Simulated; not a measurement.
`C=[C]([AlH2])SC` + H₂ → `C=CSC` + `[AlH3]`  (hydrogenolysis of a C–Al bond)

Computed with an electronic-structure code on PBE0-D4/def2-TZVP structures; ΔE is electronic, products minus reactants. CBS: MP2 limit from def2 TZ/QZ plus the TZ coupled-cluster correction, frozen cores. This one scheme is used for every species. DFT in def2-TZVPP. Each species was taken in one conformer, which may not be the lowest.

CCSD(T)/CBS gives -0.2 kcal/mol.

(1) Another level gave -1.4 kcal/mol. Which?
A. revPBE-D4/def2-TZVPP
B. B97M-V/def2-TZVPP
C. r2SCAN/def2-TZVPP
D. RPA@PBE/def2-TZVPP

Largest T1 diagnostic among the species: 0.012.

Answers

(1) D. RPA@PBE/def2-TZVPP -1.4, r2SCAN -0.1, revPBE-D4 1.2, B97M-V -3.3 kcal/mol.

In def2-TZVPP, CCSD(T) changes the Hartree–Fock value by +7.6 kcal/mol (the triples alone add +1.7 kcal/mol) and MP2 changes it by +9.6 kcal/mol. At CCSD(T), def2-SVP lies −3.3 kcal/mol from the extrapolated value and def2-TZVPP −0.7 kcal/mol.

CCSD(T)/CBS has its own doubt, a few kJ/mol and more with outer-core shells, so smaller differences from it don't rank the levels.

Wall-clock times of runs on species here (2 to 12 atoms): revPBE-D4/def2-TZVPP single point (4 runs), 0.1 to 2.6 s each; PBE0-D4/def2-TZVP vibrational analysis (4 runs), 0.15 s to 3.4 min each. They ran on 2 to 4 threads (processor not recorded). The program was a development build.
